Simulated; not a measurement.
The californium ion Cf4+, 94 electrons, occupied as [Rn] 5f8.

Method: scalar-relativistic Kohn-Sham, LDA (Slater exchange, Perdew-Wang correlation), spin-polarised, spherical densities, finite nucleus; open shells are filled with parallel spins first (spin-orbit coupling, left out, can overturn this in heavy ions); Fermi nuclear charge, rms radius 5.84 fm (estimated from 0.836 A^(1/3) + 0.57 fm); computed with a radial shooting solver on a logarithmic mesh with Libxc functionals.

Energy parts (eV):
total: -895094.37
kinetic: 1081609.50
electron-nucleus: -2288687.94
Hartree: 325934.35
exchange-correlation: -13950.27

Orbitals (lengths in bohr, moments of r in powers of bohr):
| orbital | occ. | eigenvalue (eV) | <1/r> |
|---|---|---|---|
| 1s up | 1 | -135435.4 | 137.9 |
| 1s down | 1 | -135435.4 | 137.9 |
| 2s up | 1 | -25997.66 | 32.56 |
| 2s down | 1 | -25997.61 | 32.56 |
| 2p up | 3 | -21110.95 | 26.20 |
| 2p down | 3 | -21110.90 | 26.20 |
| 3s up | 1 | -6730.697 | 11.93 |
| 3s down | 1 | -6729.862 | 11.93 |
| 3p up | 3 | -5393.809 | 10.16 |
| 3p down | 3 | -5392.938 | 10.16 |
| 3d up | 5 | -4341.017 | 9.353 |
| 3d down | 5 | -4340.306 | 9.354 |
| 4s up | 1 | -1810.466 | 5.228 |
| 4s down | 1 | -1809.852 | 5.227 |
| 4p up | 3 | -1374.662 | 4.518 |
| 4p down | 3 | -1374.090 | 4.518 |
| 4d up | 5 | -974.2486 | 4.079 |
| 4d down | 5 | -973.6177 | 4.079 |
| 4f up | 7 | -563.9917 | 3.741 |
| 4f down | 7 | -563.1149 | 3.742 |
| 5s up | 1 | -450.4774 | 2.411 |
| 5s down | 1 | -447.8394 | 2.418 |
| 5p up | 3 | -311.2012 | 2.058 |
| 5p down | 3 | -307.9594 | 2.064 |
| 5d up | 5 | -175.2294 | 1.729 |
| 5d down | 5 | -171.5485 | 1.734 |
| 5f up | 7 | -50.6796 | 1.220 |
| 5f down | 1 | -47.1308 | 1.207 |
| 6s up | 1 | -101.6145 | 1.050 |
| 6s down | 1 | -98.4725 | 1.040 |
| 6p up | 3 | -66.7731 | 0.8400 |
| 6p down | 3 | -64.4903 | 0.8257 |
| 6d up | 0 | -35.5965 | 0.5965 |
| 6d down | 0 | -34.4546 | 0.5806 |
| 7s up | 0 | -33.6866 | 0.4665 |
| 7s down | 0 | -33.0768 | 0.4604 |

The highest occupied level is 5f down at -47.131 eV. The electron density at the nucleus is 1.144e+07 e/bohr^3 (large components only). The spin density at the nucleus is -21.32 e/bohr^3 (1s 0.03, 2s -5.22, 3s -22.11, 4s 15.74, 5s -80.70, 6s 70.94).

Run time: the run behind this needed 0.44 s of wall time on one thread (processor not recorded).
